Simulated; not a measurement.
Calculated with an electronic-structure code (gas phase, PBE0-D4/def2-TZVP geometries, no zero-point term in ΔE). CBS: MP2 limit from def2 TZ/QZ plus the TZ coupled-cluster correction, frozen cores. This one scheme is used for every species. DFT in def2-TZVPP. Each species was taken in one conformer, which may not be the lowest.

Consider the hydrogenolysis of the Si–N bond: `N[SiH2]CF` + H₂ → `FC[SiH3]` + NH₃.

```csv
level,ΔE (kJ/mol)
r2SCANh,29.1
LC-ωPBE,24.6
CCSD/def2-SVP,12.8
HF/def2-QZVPP,17.3
```

(1) What does CCSD(T)/CBS give? (An estimate is asked.)

Largest T1 diagnostic among the species: 0.011.

Results:

(1) The calculation gave: +28.8 kJ/mol. The listed levels differ from it by 0.3, -4.2, -16.0, -11.5 kJ/mol.

In def2-TZVPP, CCSD(T) changes the Hartree–Fock value by +9.3 kJ/mol (the triples alone add +2.4 kJ/mol) and MP2 changes it by +16.4 kJ/mol. At CCSD(T), def2-SVP lies −14.4 kJ/mol from the extrapolated value and def2-TZVPP −2.6 kJ/mol. Leaving LDA and LC-ωPBE aside and taking each functional with its dispersion term where it has one, the values, not all of them listed here, spread over 6.4 kJ/mol, from HSE06-D4 to r2SCAN-D4. LDA lies +7.7 kJ/mol from PBE without D4.

CCSD(T)/CBS has its own doubt, a few kJ/mol and more with outer-core shells, so smaller differences from it don't rank the levels.

Wall-clock times of runs on species here (2 to 10 atoms): CCSD(T)/def2-SVP single point (4 runs), 0.1 to 3.8 s each; PBE0-D4/def2-TZVP vibrational analysis (4 runs), 0.15 s to 2.2 min each. They ran on 2 threads of AMD EPYC 7R13 or Arm Neoverse V2 (where recorded). Some hosts were shared, so the times are rough. The program was a development build.
